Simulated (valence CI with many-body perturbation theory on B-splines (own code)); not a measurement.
Energy levels of No XXXVIII

Calculated by valence CI with perturbative core correlation (CI+MBPT): five valence electrons over a frozen Dirac-Fock core [Kr] 4d10 4f14, a basis of 9 s, 9 p, 8 d, 6 f, 3 g, 1 h functions for each j, with the one-electron correlation potential Σ1, the two-electron term Σ2, the three-electron term Σ3, Breit, model QED; selected CI, second order for the rest (own B-spline code, finite nucleus).

No measured spectrum was set against this ion. As an estimate, large intervals hold to a few tenths of a per cent, small ones and those within an open d or f shell to about a per cent. The list stops below the first excitations out of the core.

Levels 1 to 9 of 9, with energies above the lowest level, (5s^2 5p1/2^2 5p3/2) J=3/2. "Leading %" is the weight of the configuration and term that name the level; weights of strongly mixed levels are sums over their largest components and can fall short. In the jj column 3d3/2^4 stands for four electrons in 3d with j = 3/2.

```tsv
No.	Configuration	Term	J	E (cm⁻¹)	Leading %	Second component	Leading jj
1	5s2 5p3	2P°	3/2	0	48	27 % 5s2 5p3 2D°	5s^2 5p1/2^2 5p3/2 (100 %)
2	5s2 5p3	4S°	3/2	1095400	55	44 % 5s2 5p3 2D°	5s^2 5p1/2 5p3/2^2 (99 %)
3	5s2 5p2 5d	2D	3/2	1100200	41	33 % 5s2 5p2 5d 4F	5s^2 5p1/2^2 5d3/2 (99 %)
4	5s2 5p3	2D°	5/2	1126800	99		5s^2 5p1/2 5p3/2^2 (99 %)
5	5s2 5p3	2P°	1/2	1168400	99		5s^2 5p1/2 5p3/2^2 (99 %)
6	5s2 5p2 5d	2D	5/2	1340600	34	20 % 5s2 5p2 5d 4D	5s^2 5p1/2^2 5d5/2 (98 %)
7	5s 5p4	4P	5/2	1815300	68	29 % 5s 5p4 2D	5s 5p1/2^2 5p3/2^2 (96 %)
8	5s 5p4	2S	1/2	1904600	62	26 % 5s 5p4 4P	5s 5p1/2^2 5p3/2^2 (96 %)
9	5s 5p4	2P	3/2	1912200	46	34 % 5s 5p4 2D	5s 5p1/2^2 5p3/2^2 (93 %)
```

The ionisation energy to 5s2 5p2 3P_0 of the next ion comes out as 1339.1 eV (NIST: 1350 ± 70 eV (theoretical)). All 9 levels together are meant to be complete up to 2157500 cm⁻¹.

Time and hardware: the calculation behind this took 1.8 min of wall time on one thread of Intel Xeon 6975P-C (Granite Rapids). The host was shared with other jobs.
